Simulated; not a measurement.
Rn IV, 83 electrons, occupied as [Hg] 6p3. Calculated with a radial shooting solver on a logarithmic mesh with Libxc functionals: non-relativistic Kohn-Sham, LDA (Slater exchange, Perdew-Wang correlation), spin-polarised, spherical densities, point nucleus; open shells are filled with parallel spins first (spin-orbit coupling, left out, can overturn this in heavy ions); relativity is left out, which matters for an element this heavy.

Normalised radial functions P(r) = r R(r), r in bohr:

```
   r/bohr * 5p down, o 5d down, + 6p up (the largest magnitude, 1.11, reaches the edge; | marks zero, & curves that meet)
 0.003005                             &
 0.004703                             &*
 0.007361                             o&
  0.01152                             o+ *
  0.01803                             |o+  *
  0.02823                             | o+    *
  0.04418                             |  + o  *
  0.06915                             +*      o
   0.1082                   *     +   |         o
   0.1694                      *   +  |o
   0.2651                o            |    +        *
    0.415                     o       |  +     *
   0.6495      *             +        |                 o
    1.017  *                        + |                          o
    1.579                    *        |             o +
    2.471                            *|  o             +
    3.867                             &    +
    6.053                             &
```

5p down: eigenvalue -150.31 eV, 3 radial nodes at r = 0.0711, 0.199, 0.473 bohr, <r> = 0.907 bohr, 90 % of the charge inside 1.30 bohr. 5d down: eigenvalue -82.081 eV, 2 radial nodes at r = 0.174, 0.482 bohr, <r> = 1.05 bohr, 90 % of the charge inside 1.55 bohr. 6p up: eigenvalue -35.151 eV, 4 radial nodes at r = 0.0709, 0.197, 0.458, 1.08 bohr, <r> = 2.21 bohr, 90 % of the charge inside 3.15 bohr.

Run time: the run behind this took 0.32 s (wall time) on one thread (processor not recorded).
